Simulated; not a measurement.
All-electron atom: Ru III in [Kr] 4d6 (the NIST ground configuration). Method: Dirac Kohn-Sham, LDA (Slater exchange, Perdew-Wang correlation), spin-unpolarised, spherical densities, point nucleus; open shells fill j = l - 1/2 first; computed with a radial shooting solver on a logarithmic mesh with Libxc functionals.

X-ray form factor f0, the Fourier transform of the density (f0(0) = 42):

| sin(theta)/lambda (1/angstrom) | f0 (electrons) |
|---|---|
| 0.05 | 41.438 |
| 0.1 | 39.877 |
| 0.15 | 37.625 |
| 0.2 | 35.043 |
| 0.25 | 32.426 |
| 0.3 | 29.965 |
| 0.4 | 25.827 |
| 0.5 | 22.735 |
| 0.6 | 20.407 |
| 0.8 | 16.896 |
| 1 | 13.951 |
| 1.25 | 10.825 |
| 1.5 | 8.530 |
| 2 | 6.114 |

The calculation behind this took 0.13 s on one thread (processor not recorded).
